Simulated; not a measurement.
The gradient vanishes at this geometry of PH4 (point group C3v).

```xyz
5

P      0.0005     0.0000    -0.2933
H      0.0006     0.0000     1.1256
H      1.4694     0.0000    -0.2771
H     -0.7353     1.2704    -0.2777
H     -0.7353    -1.2704    -0.2777
```
Charge 0, spin multiplicity 2.

### Question
A frequency calculation with frozen-core MP2/def2-TZVP, unrestricted follows. What does it show?

### Answer
Saddle of order 2, 849i, 838i cm⁻¹ (a pair that is degenerate in exact C3v, split here numerically). Harmonic wavenumbers (cm⁻¹): 849i, 838i, 986, 1312, 1312, 1888 (the lowest ones). The lowest imaginary mode moves mainly H3, H4, H5. Stepping along it and relaxing lowers the energy by 15.2 kcal/mol: the bonds are kept, in a shape that is four-coordinate with largest angles of 170° and 100° (that point against this one: H–P 1.40/1.51 against 1.42/1.47 Å; sorted bond angles differing by up to 50°), and the point group is then C2v (minimum). At the final point <S²> of the reference = 0.78.
